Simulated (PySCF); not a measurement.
C₄H₆AlCl.
Structure used (PBE0-D3(BJ)/def2-SVP), in Å, numbered top down from 1:
```
atom  x, y, z in Å
C1     3.0258   -0.3016    0.1844
C2     1.6293    0.0812    0.2689
C3     0.4518    0.4081    0.3389
Al4   -1.3862    0.8553    0.4370
C5    -2.7950   -0.4744    0.4755
Cl6   -1.8876    2.9064    0.4929
H7     3.3237   -0.4629   -0.8637
H8     3.2157   -1.2363    0.7346
H9     3.6780    0.4806    0.6033
H10   -2.8509   -0.9974   -0.4944
H11   -3.7848   -0.0423    0.6847
H12   -2.5813   -1.2445    1.2352
```

Jobs on this species (12 atoms, 60 electrons) with PySCF (density fitting). Hardware of each: Arm Neoverse V2, one thread, no GPU (shared host). The host was shared with other jobs, so the times are rough. Peak memory is the resident size of the whole Python process, interpreter and libraries included.

| level and settings | work | basis functions | SCF cycles | wall time | peak memory |
| --- | --- | --- | --- | --- | --- |
| delta-SCF UKS HF, pcX-2 on the ionised atom, pcseg-1 elsewhere, spin-free X2C | ΔSCF core ionisation, 8 holes | 164 | ? | ? | ? |
| delta-SCF UKS PBE0, pcX-2 on the ionised atom, pcseg-1 elsewhere, spin-free X2C | ΔSCF core ionisation, 8 holes | 164 | 112 | 68 s | 0.65 GiB |
| delta-SCF UKS PBE, pcX-2 on the ionised atom, pcseg-1 elsewhere, spin-free X2C | ΔSCF core ionisation, 8 holes | 164 | 126 | 30 s | 0.59 GiB |
| delta-SCF UKS B3LYP, pcX-2 on the ionised atom, pcseg-1 elsewhere, spin-free X2C | ΔSCF core ionisation, 8 holes | 164 | 116 | 64 s | 0.62 GiB |
| delta-SCF UKS SCAN, pcX-2 on the ionised atom, pcseg-1 elsewhere, spin-free X2C | ΔSCF core ionisation, 8 holes | 164 | 132 | 45 s | 0.54 GiB |
| delta-SCF UKS SCAN, def2-TZVP on the ionised atom, pcseg-1 elsewhere, spin-free X2C | ΔSCF core ionisation, 8 holes | 141 | 129 | 42 s | 0.52 GiB |
| delta-SCF UKS SCAN, pcX-2 on the ionised atom, pcseg-1 elsewhere, non-relativistic | ΔSCF core ionisation, 8 holes | 164 | 130 | 43 s | 0.52 GiB |
| PBE0-D3(BJ)/def2-SVP, grid level 1 | geometry optimisation from a GFN2-xTB start shaken at random | 122 | 33 | 26 s | 0.51 GiB |
| delta-SCF UKS SCAN, pcX-1 on the ionised atom, pcseg-1 elsewhere, spin-free X2C | ΔSCF core ionisation, 8 holes | 144 | 130 | 38 s | 0.52 GiB |

Task: Fill in the missing figures.

Result: 
- delta-SCF UKS HF, pcX-2 on the ionised atom, pcseg-1 elsewhere, spin-free X2C; ΔSCF core ionisation, 8 holes: 45 s, 0.62 GiB, 118 SCF cycles

Task: What do all jobs in the table cost together?

Result: About 6.7 min; the longest takes about 17 % of that, and about 2.6 times as long as the shortest.
